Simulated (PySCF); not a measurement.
Species: C₆H₃FO₂S.
Geometry (PBE0-D3(BJ)/def2-SVP, Å), atoms numbered from 1 in this order:
```
atom  x, y, z in Å
C1     3.1881    0.1419    0.1848
C2     1.9788    0.2107    0.1043
C3     0.5822    0.2200    0.0171
C4    -0.3011    1.2258   -0.1444
F5     0.0173    2.4944   -0.2567
C6    -1.7144    0.8445   -0.1982
C7    -1.9212   -0.4712   -0.0760
S8    -0.3658   -1.3226    0.1154
O9    -0.2707   -1.8838    1.4526
O10   -0.1010   -2.1387   -1.0575
H11    4.2597    0.0969    0.2544
H12   -2.4925    1.5987   -0.3273
H13   -2.8543   -1.0345   -0.0799
```

All values: CAM-B3LYP/def2-SVPD (PySCF, non-relativistic), on one gas-phase PBE0-D3(BJ)/def2-SVP geometry that isn't relaxed in the solvent. The solvent is an IEF-PCM continuum (cavity from Bondi-type radii × 1.2), and excitations are vertical TDDFT with non-equilibrium linear response and a frozen core. Only the electrostatic response of the medium enters.

Gas-phase singlets (H = HOMO, L = LUMO):

```tsv
state	E (eV)	λ (nm)	f	leading configurations
S1	3.846	322	0.120	H→L 94%
S2	4.458	278	0.000	H-1→L 93%
S3	5.457	227	0.000	H→L+1 59%, H-4→L 28%
S4	5.495	226	0.000	H-4→L 60%, H→L+1 30%
S5	5.606	221	0.053	H-2→L 89%
```

Problem. How does the list change in chloroform (ε = 4.711)?

Solution. 
```csv
state,E (eV),λ (nm),f,leading configurations,change by rank (eV)
S1,3.815,325,0.161,H→L 95%,-0.031
S2,4.606,269,0.000,H-1→L 93%,+0.148
S3,5.438,228,0.000,H→L+1 88%,-0.019
S4,5.671,219,0.000,H-4→L 88%,+0.176
S5,5.825,213,0.110,H-2→L 89%,+0.219
```

Problem. How does the list change in acetonitrile (ε = 35.69)?

Solution. 
| state | E (eV) | λ (nm) | f | leading configurations | change by rank (eV) |
| --- | --- | --- | --- | --- | --- |
| S1 | 3.841 | 323 | 0.152 | H→L 95% | -0.005 |
| S2 | 4.670 | 265 | 0.000 | H-1→L 93% | +0.212 |
| S3 | 5.425 | 229 | 0.000 | H→L+1 85% | -0.032 |
| S4 | 5.748 | 216 | 0.000 | H-4→L 79%, H-3→L 10% | +0.253 |
| S5 | 5.885 | 211 | 0.100 | H-2→L 85% | +0.279 |

Problem. How do the frontier levels move from gas to acetonitrile?

Solution. 
```csv
orbital,gas (eV),solvent (eV),change (eV),"Löwdin shares, gas","Löwdin shares, solvent"
LUMO+2,0.99,0.92,-0.07,"S8 21 %, C4 15 %, C6 13 %, C2 9 %","S8 33 %, O9 11 %, O10 11 %, C1 10 %"
LUMO+1,0.66,0.76,+0.10,"C1 28 %, C2 23 %, S8 11 %, C3 11 %","C1 27 %, C2 23 %, S8 13 %, C3 11 %"
LUMO,-2.01,-1.78,+0.23,"C7 21 %, C6 17 %, C4 16 %, C3 13 %","C7 20 %, C4 18 %, C6 16 %, C3 13 %"
HOMO,-8.70,-8.55,+0.15,"C1 20 %, C3 18 %, C2 15 %, C4 14 %","C1 19 %, C3 19 %, C2 14 %, C7 14 %"
HOMO-1,-9.87,-9.87,0.00,"C1 29 %, C2 26 %, O9 9 %, O10 9 %","C1 30 %, C2 28 %, C3 8 %, O9 7 %"
HOMO-2,-10.58,-10.65,-0.07,"O10 34 %, O9 34 %, C6 11 %, C7 7 %","O10 20 %, O9 20 %, C6 18 %, C7 14 %"
HOMO-3,-10.89,-11.05,-0.16,"O10 24 %, O9 22 %, C2 18 %, C1 15 %","O10 31 %, O9 25 %, C2 15 %, C1 11 %"
```

The HOMO–LUMO gap goes from 6.69 to 6.77 eV. Rows go by rank; for HOMO-3, HOMO-2, LUMO+1 and LUMO+2 the atom shares or the degeneracy differ between the runs, so the row needn't follow one orbital.

Hardware: one thread, Arm Neoverse N1 (aarch64), no GPU (shared host). Cost: 1.7 min of wall time, 1.2 GiB resident at most. This is the whole response run at CAM-B3LYP/def2-SVPD in acetonitrile, SCF included.
